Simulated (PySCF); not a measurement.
Ga(H)(Cl)2(NH3) (Cl2GaH4N), SMILES N.[GaH]([Cl])[Cl] (of its parts, which are bonded in the computed structure), neutral, multiplicity 1. Atoms are numbered in the order given.

```xyz
8

Ga     0.5368    -0.1034     0.0000
H      2.0554    -0.4467     0.0000
Cl    -0.3731     0.6923     1.8226
Cl    -0.3731     0.6923    -1.8226
N     -0.5369    -1.9043     0.0000
H     -1.1348    -1.8969     0.8288
H      0.0150    -2.7622     0.0000
H     -1.1348    -1.8969    -0.8288
```
Charge 0, spin multiplicity 1.

The structure is a stationary point at PBE0-D3(BJ)/def2-SVP. The structure was generated by enumeration; whether it is a known compound was not checked.

The numbers are results of PBE0/pcSseg-1 (PySCF), not measurements.

GIAO shieldings, no solvent; atoms alike by connectivity are averaged. δ = σ(ref) − σ: ¹H against TMS (σ = 31.56 ppm); ³⁵Cl against HCl (σ = 945.9 ppm); ¹⁵N against NH3 (σ = 267.4 ppm), references at their B3LYP-D3(BJ)/def2-TZVP geometries, non-relativistic (without spin–orbit terms, shifts of atoms bonded to Cl or Br come out too high).

Computed chemical shifts:
```tsv
nucleus	atoms	count	δ (ppm)
¹H	H2	1	5.24
¹H	H6, H7, H8	3	2.61
³⁵Cl	Cl3, Cl4	2	10.3
¹⁵N	N5	1	51.6
```
